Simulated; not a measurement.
Starting geometry of a relaxation: [SnH2(OH)3]−, start shape: trigonal bipyramidal, trans H/H.

```xyz
9

Sn     0.0000     0.0000     0.0977
H      0.0000     0.0000     1.8504
H      0.0000     0.0000    -1.6551
O      2.1136     0.0000     0.0977
H      2.5236     0.0000     0.9768
O     -1.0568     1.8305     0.0977
H     -1.2618     2.1855    -0.7814
O     -1.0568    -1.8305     0.0977
H     -1.2618    -2.1855    -0.7814
```
Charge -1, spin multiplicity 1.

**Question.** Where does a relaxation with PBE-D3(BJ)/def2-TZVPD with def2 ECPs, restricted take it?

**Answer.** After 7 energy evaluations the energy has fallen by 11.31 kJ/mol and the intended bonds are there, in a shape that is trigonal bipyramidal, trans H/H. The end point (Cs): minimum.

Final distances Sn1–H2 1.758 Å, Sn1–H3 1.781 Å, Sn1–O4 2.084 Å, Sn1–O6 2.085 Å, Sn1–O8 2.085 Å; angles at Sn1 88, 89, 89, 90, 90, 92, 120, 120, 121, 180°.

Another start of this set ends 6.74 kJ/mol lower at this level (trigonal bipyramidal, trans O/O; that end against this one: O–Sn 2.05/2.10/2.15 against 2.08/2.09 Å; sorted bond angles differing by up to 61°; H–O–Sn–H torsions 23/86/89/111/130/142° against 0/2/179/180°; C1). Bonds are judged by distance (1.2 times the sum of covalent radii, 1.32 for bridging hydrogen, 1.5 where pieces are held stiffly; atoms across a flat four-ring of two O, N, S or halogen bridges, and doubly bridged s-block atoms, are not joined).
